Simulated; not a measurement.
The thorium ion Th2+ inside a hard spherical wall (all orbitals vanish at R), configuration held at [Rn] 5f1 6d1 and not refilled when levels cross. Calculated with a radial shooting solver on a logarithmic mesh with Libxc functionals: scalar-relativistic Kohn-Sham, PBE, spin-polarised, spherical densities, finite nucleus; open shells are filled with parallel spins first (spin-orbit coupling, left out, can overturn this in heavy ions); Fermi nuclear charge, rms radius 5.7848 fm. Eigenvalues in eV for spin up, with the zero of energy where the potential of the charges vanishes at infinity; a dash marks a level that is unbound or too diffuse for the functional's potential to be trusted. A positive occupied level is held by the wall or, in an anion where self-interaction has pushed it up, behind a barrier. The pressure on the wall is -dE/dV.

R (bohr)  E (hartree)  kinetic (hartree)    e(6s)    e(6p)  e(7s, empty)    e(6d)    e(5f)  e(7p, empty)  pressure (GPa)
free      -26432.8120          30776.003  -56.220  -34.373       -14.608  -14.151  -14.047       -10.069               0
15        -26432.8120          30776.003  -56.220  -34.373       -14.608  -14.151  -14.047       -10.069        < 0.0001
10        -26432.8120          30776.003  -56.218  -34.372       -14.604  -14.149  -14.045       -10.029        0.000880
7         -26432.8095          30776.025  -56.114  -34.279       -14.316  -14.018  -13.941        -9.022           0.178
6         -26432.8011          30776.082  -55.900  -34.089       -13.568  -13.689  -13.717        -7.259            1.04
5         -26432.7631          30776.321  -55.289  -33.536       -11.065  -12.583  -13.035        -2.533            7.18
4         -26432.5469          30777.645  -53.252  -31.473        -2.185   -8.534  -10.599        11.308            70.8
3         -26430.9055          30786.307  -44.933  -21.298        34.045    8.837   -0.608        58.898            1050
2         -26413.6159          30858.072    8.202   48.810        221.69   108.20   47.419        276.47           29000
1.5       -26354.7765          31065.111   159.37   233.63        609.29   328.94   145.74        700.27          249000

Run times: 10 timed runs behind this needed 0.34 to 0.38 s of wall time each (median 0.36 s), on one thread (processor not recorded).
